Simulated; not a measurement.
Reaction (cleavage of the Si–Si bond): `[AlH2][SiH2][SiH]1C[SiH2]1` + NH₃ → `N[SiH]1C[SiH2]1` + `[AlH2][SiH3]`

Computed with an electronic-structure code on PBE0-D4/def2-TZVP structures; ΔE is electronic, products minus reactants. CCSD(T)/CBS is the MP2 limit (def2-TZVPP, def2-QZVPP) plus CCSD(T) − MP2 in def2-TZVPP, frozen cores. This one scheme is used for every species. DFT in def2-TZVPP. Each species was taken in one conformer, which may not be the lowest. Close contacts that the SMILES don't draw, and that count in the energies: H···Al 1.99 Å in `[AlH2][SiH2][SiH]1C[SiH2]1`.

`[AlH2][SiH2][SiH]1C[SiH2]1`:

```xyz
14

Al    1.881   -0.721   -0.585
Si   -0.361   -1.316   -1.439
Si   -1.589   -0.062    0.062
C    -0.712    1.610    0.362
Si   -0.024    0.392    1.616
H     2.796   -1.852    0.052
H     2.489    0.683   -1.021
H    -0.663   -0.932   -2.850
H    -0.730   -2.749   -1.259
H    -3.045   -0.098    0.354
H    -1.353    2.355    0.836
H    -0.094    2.052   -0.413
H     1.363   -0.112    1.234
H     0.041    0.751    3.051
```

NH₃:

Cartesian coordinates in Å:
```
N -0.082 -0.143 -0.228
H -0.870 0.141 0.341
H 0.528 -0.695 0.363
H 0.425 0.697 -0.476
```

`N[SiH]1C[SiH2]1`:

Cartesian coordinates in Å:
```
N 1.159 -1.615 -0.286
Si 0.827 0.057 -0.127
C -0.859 0.636 -0.743
Si -0.879 0.737 1.161
H 1.516 -2.137 0.497
H 1.459 -2.009 -1.164
H 1.924 1.004 -0.460
H -1.510 -0.122 -1.174
H -0.911 1.571 -1.296
H -0.942 2.098 1.747
H -1.784 -0.219 1.845
```

`[AlH2][SiH3]`:

Z-matrix (Å, degrees):
```
Si
Al 1 2.457
H 1 1.490 2 113.4
H 1 1.492 2 110.7 3 -121.0
H 1 1.492 2 110.6 3 120.9
H 2 1.589 1 121.5 3 0.3
H 2 1.589 1 119.5 3 -179.7
```

CCSD(T)/CBS gives +3.1 kJ/mol.

Task: Another level gave +0.5 kJ/mol. Which?
A. SCS-MP2/def2-TZVPP
B. PBE-D4/def2-TZVPP
C. r2SCAN/def2-TZVPP
D. CCSD(T)/def2-TZVPP

Result: D. CCSD(T)/def2-TZVPP 0.5, SCS-MP2/def2-TZVPP -12.1, PBE-D4 23.2, r2SCAN 6.5 kJ/mol.

Largest T1 diagnostic among the species: 0.014.

The D4 term adds +16.9 kJ/mol with B3LYP and +9.3 kJ/mol with PBE0; it sums over pairs of atoms, weighted by their polarisabilities, and B3LYP, whose exchange is more repulsive, gets the larger term. In def2-TZVPP, CCSD(T) changes the Hartree–Fock value by +53.7 kJ/mol (the triples alone add +9.8 kJ/mol) and MP2 changes it by +52.9 kJ/mol.

B3LYP here is the variant with VWN-RPA as its local correlation; programs differ in this.

CCSD(T)/CBS has its own doubt, a few kJ/mol and more with outer-core shells, so smaller differences from it don't rank the levels.

Wall times of runs on species here (4 to 14 atoms): PBE0-D4/def2-TZVPP single point (4 runs), 0.46 to 4.1 s each on 2 to 4 threads; PBE-D4/def2-TZVPP single point (4 runs), 1.1 to 3.1 s each on 2 to 4 threads; CCSD(T)/def2-QZVPP single point (2 runs), 3.9 to 10 s each on 2 threads, plus one NVIDIA H100 GPU for one of the runs; MP2/def2-QZVPP single point (2 runs), 21 to 26 s each on 2 to 4 threads; PBE0-D4/def2-TZVP vibrational analysis (3 runs), 7.5 s to 2.1 min each on 2 threads; CCSD(T)/def2-TZVPP single point (4 runs), 1.6 s to 8.1 min each on 2 to 4 threads. They ran on various AMD EPYC and Intel Xeon processors (where recorded). Some hosts and some GPUs were shared, and the program was a development build.
